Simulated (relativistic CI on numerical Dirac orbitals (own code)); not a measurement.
## Sensitivity of the levels of Ts³⁵⁺ to α and to the nuclear radius

Method of calculation: Dirac-Coulomb-Breit CI, KLI orbitals optimised for each configuration, derivatives by finite differences, unscaled Slater integrals, QED left out (own radial code, finite nucleus).

CI space (outside the closed core [Xe] 4f14 5d10): 5f²6s², 5f⁴, 5f³6s, 5f²6s6p, 5f³6p, 6s²6p², 5f6s²6p, 5f6s6p². Levels of other configurations are missing.

With x = (α/α₀)² − 1 an excitation energy changes as ω = ω₀ + qx; K = 2q/ω₀ is the relative enhancement. Terms are leading LS components, so labels can repeat. The field-shift factor is F = δν/δ⟨r²⟩ for the transition from the lowest level.

Lowest level 5f⁴ ⁵I4.

| Level | ω₀ (cm⁻¹) | q (cm⁻¹) | K | F (GHz/fm²) |
| --- | --- | --- | --- | --- |
| 5f⁴ ³F2 | 25037.1 | -8237 | -0.658 | 14.8 |
| 5f⁴ ⁵I5 | 76670.1 | 79990 | 2.09 | 62.9 |
| 5f⁴ ³P0 | 79407.8 | -8122 | -0.205 | 75.4 |
| 5f⁴ ⁵I4 | 91670.9 | 73360 | 1.6 | 66 |
| 5f⁴ ⁵F1 | 96287.1 | 75260 | 1.56 | 64.7 |
| 5f⁴ ³K6 | 100234.7 | 81960 | 1.64 | 67.5 |
| 5f⁴ ³G3 | 104427.7 | 73740 | 1.41 | 72.6 |
| 5f⁴ ³L7 | 105274.4 | 78500 | 1.49 | 62.1 |
| 5f⁴ ⁵G2 | 105922.6 | 74980 | 1.42 | 65.7 |
| 5f⁴ ³M8 | 108606.3 | 75860 | 1.4 | 62.1 |
| 5f⁴ ⁵G3 | 109004.3 | 73490 | 1.35 | 77.1 |
| 5f⁴ ³P2 | 115922.4 | 78220 | 1.35 | 75.9 |
| 5f⁴ ³G5 | 126203.2 | 75810 | 1.2 | 80.1 |
| 5f⁴ ³F4 | 140094.5 | 71280 | 1.02 | 91.2 |
| 5f⁴ ⁵D1 | 150766.3 | 74560 | 0.989 | 109 |
| 5f⁴ ⁵G4 | 161364.3 | 83970 | 1.04 | 127 |
| 5f³6s ⁵I°4 | 161467.7 | -2.362e+06 | -29.3 | 21300 |
| 5f⁴ ³H6 | 165212.1 | 91240 | 1.1 | 125 |
| 5f⁴ ⁵I6 | 169527.6 | 137200 | 1.62 | 133 |
| 5f⁴ ³G5 | 174566.4 | 89860 | 1.03 | 130 |
| 5f⁴ ⁵D2 | 175494.6 | 89010 | 1.01 | 122 |
| 5f⁴ ⁵D3 | 175573.6 | 82810 | 0.943 | 127 |
| 5f³6s ⁵I°5 | 175923.7 | -2.35e+06 | -26.7 | 21100 |

At this charge transitions that keep the count of f electrons are usually good to a few per cent. Terms inside the open d or f shell come out 10 to 20 % too wide with unscaled integrals. Levels that differ in their count of f electrons can be misplaced by several ten thousand cm⁻¹, since the correlation energy of f electrons is missing or only estimated; rates across such gaps can be off by orders of magnitude.
